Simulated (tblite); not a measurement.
Question: What does the GFN2-xTB structure of `[SiH2]([C@@H]1CC([C@@H]1[SiH3])=O)C` look like in three dimensions?

Answer: 
```xyz
20
C5H12OSi2 angstrom
C      2.9575   -0.0650    0.5856
Si     1.1398   -0.3431    1.0578
C      0.1429   -0.4659   -0.5583
C      0.0317    0.8059   -1.4282
C     -1.4382    0.4982   -1.6041
O     -2.2950    0.9365   -2.3219
C     -1.4031   -0.5752   -0.5621
Si    -2.4055   -0.0247    0.9661
H      3.0830    0.8392   -0.0035
H      3.3507   -0.8926    0.0019
H      3.5766    0.0330    1.4718
H      0.6580    0.7879    1.8603
H      0.9945   -1.5955    1.8095
H      0.5563   -1.2790   -1.1630
H      0.1879    1.7362   -0.8817
H      0.6191    0.8404   -2.3447
H     -1.8036   -1.5357   -0.8917
H     -2.0574    1.3519    1.3187
H     -2.0790   -0.9302    2.0681
H     -3.8214   -0.1115    0.6163
```

Any rigid rotation of these coordinates is as good. Atoms count from 1 in this order. Si8 (SiH3 silicon) is tetrahedral (angles from 107.5° to 111.1°). Si2 (SiH2 silicon) is tetrahedral (angles from 107.4° to 110.3°). The C–C distances run from 1.496 Å (C5–C7, drawn single) to 1.550 Å (C3–C7, drawn single), a spread of 0.054 Å. The 4-membered ring C3–C4–C5–C7 has internal angles of 88.2° to 92.4°; it is slightly puckered (a soft mode that the optimisation may not have finished), 0.07 Å rms from its mean plane, widest ring torsion 10°.

Bonds between heavy atoms (Å): C1–Si2 1.898, Si2–C3 1.903, C3–C4 1.545, C4–C5 1.512, C5=O6 1.201, C5–C7 1.496, C7–Si8 1.909, C3–C7 1.550.

Structure optimised with GFN2-xTB, isolated species.

Point group: C1 (no symmetry element, even within 0.4 Å). Its GFN2-xTB frequencies are all real (lowest 43 cm⁻¹). The numbers are those of one conformer (C1–Si2–C3–C4 -67°, Si2–C3–C4–C5 -136°, C3–C4–C5–O6 -169°, C4–C5–C7–Si8 111°, Si2–C3–C7–C5 132°).

All values are computed, not measured.

Wall time of the runs with 20 atoms in the input: GFN2-xTB harmonic vibrations run, 1.5 s; GFN2-xTB geometry optimisation, 1.9 s. They ran on one thread of Arm Neoverse N1. Each time covers all that its run computed. The hosts were shared with other jobs, which can slow a run.
